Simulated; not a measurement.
Starting geometry of a relaxation: O4W, start arrangement: square pyramid, atoms in the order W-O-O-O-O.

```xyz
5

W      1.1557     0.0000    -0.2321
O      0.0000     1.1557    -0.2321
O     -1.1557     0.0000    -0.2321
O      0.0000    -1.1557    -0.2321
O      0.0000     0.0000     0.9284
```
Charge 0, spin multiplicity 1.

The numbers are results of PBE0-D3(BJ)/def2-TZVP with def2 ECPs, restricted, not measurements.

After 15 energy evaluations the energy has fallen by 457.1 kcal/mol and the atoms rearrange to a network that is three-dimensional, 5 bonds (2 O with 1 neighbour, 2 O with 2 neighbours, 1 W with 4 neighbours). Against the start: Newly counted as bonds: O3–O5 (1.64 → 1.49 Å). The end point (C2v): minimum.

Final geometry:
```xyz
5

W      0.1576     0.0000    -0.2728
O      0.6320     1.4177    -1.0988
O     -1.3566     0.0000     0.8631
O      0.6320    -1.4177    -1.0988
O     -0.0649     0.0000     1.6072
```

Spin–orbit coupling is left out, which matters for heavy atoms. The multiplicity was held at 1; other spin states were not compared, and one may lie lower. Bonds are judged by distance (1.2 times the sum of covalent radii, 1.32 for bridging hydrogen, 1.5 where pieces are held stiffly; atoms across a flat four-ring of two O, N, S or halogen bridges, and doubly bridged s-block atoms, are not joined).
